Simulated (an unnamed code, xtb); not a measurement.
Molecule: C₃H₈S, charge 0, multiplicity 1. SMILES: CCCS
Geometry from a B3LYP-D3(BJ)/def2-TZVP (unnamed code) optimisation:
```xyz
12

C     -2.4057     0.1959    -0.1095
C     -0.9818     0.3628     0.4177
C      0.0462    -0.3022    -0.4884
S      1.7678    -0.2020     0.1171
H     -2.6783    -0.8597    -0.1806
H     -3.1274     0.6822     0.5488
H     -2.5142     0.6342    -1.1043
H     -0.7434     1.4264     0.5089
H     -0.8972    -0.0589     1.4217
H     -0.0003     0.1052    -1.4992
H     -0.1489    -1.3738    -0.5657
H      1.8724     1.1370     0.0777
```
Charge 0, spin multiplicity 1.

Harmonic wavenumbers from GFN2-xTB (xtb, at its own minimum), cm⁻¹: 99, 205, 225, 237, 359, 722, 761, 814, 903, 945, 1070, 1085, 1121, 1218, 1239, 1268, 1339, 1415, 1452, 1492, 1500, 1503, 2433, 2964, 2975, 2990, 3003, 3033, 3038, 3044.

Give the harmonic wavenumbers at B3LYP-D3(BJ)/def2-TZVP (unnamed code, finite differences of forces, unscaled).

113, 201, 235, 249, 363, 703, 738, 814, 903, 930, 1040, 1102, 1135, 1255, 1280, 1326, 1371, 1414, 1475, 1492, 1499, 1508, 2665, 3027, 3029, 3048, 3058, 3084, 3095, 3099 cm⁻¹. Zero-point energy 64.7 kcal/mol.

From these and the geometry, give the ideal-gas thermochemistry at 298.15 K and 1 atm (rigid rotor, harmonic oscillator).

Point group C1, rotational symmetry number 1. Rotational constants 24.18, 2.327, 2.235 GHz. S(trans) 38.91, S(rot) 25.35, S(vib) 11.42, S(elec, spin only) 0.00, S 75.7 cal/(mol K). H(298) - H(0) 4.35 kcal/mol; G - E(el) 46.5 kcal/mol.
